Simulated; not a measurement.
Harmonic frequencies (cm⁻¹) at PBE0-D4/def2-TZVP from the program: 128, 134, 155, 250, 324, 545, 566, 654, 725, 742, 839, 845, 898, 926, 933, 952, 991, 1099, 1221, 2223, 2230, 2232, 2307, 3107.

(1) Which molecule is it?
A. `[OH][SnH2][O][SiH3]`
B. `OC1(F)[SiH2][SiH2]1`
C. `F[Si@@H]1O[C@H]1[SiH3]`
D. `BC=C=C=C`

Answers

(1) C.

Wall-clock times of runs on species here: PBE0-D4/def2-TZVP vibrational analysis (4 runs), 95 s to 4.6 min each. They ran on 2 to 4 threads of Arm Neoverse V2 (where recorded). Some shared hosts; development build.
